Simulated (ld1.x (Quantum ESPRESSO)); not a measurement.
## Pseudopotential generation for Bk (Z = 97): PAW, BLYP, scalar-relativistic.

```
Element                 : berkelium (Bk)
Generator               : ld1.x (Quantum ESPRESSO) 7.5
Type                    : PAW
Functional              : BLYP
Relativity              : scalar-relativistic
Frozen core             : [Xe] 4f14 5d10
Valence charge          : 19
Reference configuration : 5f9 6s2 6p6 6d0 7s1 7p0 (charge +1)
Partial waves           : 6s (bound): rcut 2.15, rcutus 2.65 bohr; 7s (bound): rcut 2.15, rcutus 2.65 bohr; 6p (bound): rcut 2.45, rcutus 3.25 bohr; 7p (bound, empty): rcut 2.45, rcutus 3.25 bohr; 6d (bound, empty): rcut 2.05, rcutus 2.70 bohr; 6d channel at 4.2 Ry: rcut 2.05, rcutus 2.70 bohr; 5f (bound): rcut 1.45, rcutus 1.85 bohr; 5f channel at 0.95 Ry: rcut 1.45, rcutus 1.85 bohr
Local potential         : all-electron potential smoothed inside 2.55 bohr (lloc = -1)
Core correction         : a·sin(br)/r model core, default radius (ld1.x builds one for every PAW set, though the input has nlcc=.false.)
Augmentation charge     : BG, radius 1.10 bohr
```

All-electron outer shells of the reference configuration (BLYP, scalar-relativistic, ld1.x):

```csv
shell,level (eV),outermost node (bohr),outermost maximum (bohr)
5p,-258.64,0.37,0.64
5d,-127.66,0.39,0.71
6s,-60.86,0.70,1.21
6p,-30.11,0.80,1.47
5f,-9.90,0.39,0.89
7s,-9.31,1.59,3.16
6d,-6.53,0.96,2.31
7p,-5.13,2.05,4.37
```

(1) Is the overlap operator S = 1 + Σ q|β⟩⟨β| positive definite (Bessel basis up to 400 Ry)?

Answers

(1) No: its lowest eigenvalue is -0.994, in the p channel, so the generalised eigenproblem breaks down once the basis is large enough.

Test run stopped at test 1 of 7 (negative rho).

The ghost test of this file was not conclusive. Its overlap operator is not positive definite in a basis up to 400 Ry (lowest eigenvalue s -0.02, p -0.99), so the file is unfit for use: the generalised eigenproblem breaks down once the basis is large enough, and its test numbers describe a broken file.

Timing: the run behind this took 2.2 s of wall time on one thread (processor not recorded).
